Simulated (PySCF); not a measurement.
C2H8BClOSi, singlet, geometry from GFN2-xTB. Base run: M062X/6-31G (PySCF).

Input for PySCF:
```python
from pyscf import gto, scf, dft, solvent

mol = gto.Mole()
mol.atom = '''
    Si    1.197998    0.096333   -0.619249
    Cl    2.140281   -0.017754    1.147637
    O    -0.344816   -0.233446   -0.344235
    B    -1.663277   -0.062436   -0.271944
    C    -2.560940   -1.250753    0.282059
    C    -2.320471    1.307776   -0.740937
    H     1.396158    1.441676   -1.152538
    H     1.650824   -0.961257   -1.512714
    H    -2.790242   -1.074224    1.332120
    H    -3.513787   -1.326014   -0.235075
    H    -2.060243   -2.213549    0.223336
    H    -1.606643    2.127550   -0.757939
    H    -2.707651    1.198357   -1.753078
    H    -3.161788    1.598233   -0.117585
'''
mol.basis = '6-31g'
mol.charge = 0
mol.spin = 0
mol.verbose = 4
mol.build()

mf = dft.RKS(mol)
mf.xc = 'm062x'
mf.kernel()
```

Variants of this job, named by their change:

| change | ΔE vs base (kcal/mol) | dipole (D) | HOMO-LUMO gap (eV) |
|---|---|---|---|
| base | 0.000 | 2.35 | 10.00 |
| model = ddCOSMO; solvent = acetonitrile | -2.91 | 2.91 | 10.11 |
| model = IEF-PCM; solvent = acetonitrile; vdw_scale = 1.1 | -3.99 | 3.04 | 10.10 |
| model = IEF-PCM; solvent = acetonitrile; r_probe = 0.5 | -1.28 | 2.71 | 10.02 |
| model = SS(V)PE; solvent = acetonitrile | -2.78 | 2.92 | 10.05 |
| model = C-PCM; solvent = acetonitrile | -2.88 | 2.94 | 10.06 |
| model = COSMO; solvent = acetonitrile | -2.83 | 2.93 | 10.06 |
| model = IEF-PCM; solvent = acetonitrile; vdw_scale = 1.0 | -5.86 | 3.15 | 10.16 |
| model = IEF-PCM; solvent = acetonitrile; vdw_scale = 1.4 | -1.57 | 2.77 | 10.02 |
| model = IEF-PCM; solvent = acetonitrile; lebedev_order = 11 | -2.73 | 2.92 | 10.05 |
| model = IEF-PCM; solvent = 2-propanol | -2.71 | 2.91 | 10.05 |

The base is the gas phase, so ΔE is the electrostatic part of solvation at a fixed geometry, without cavity and dispersion terms.
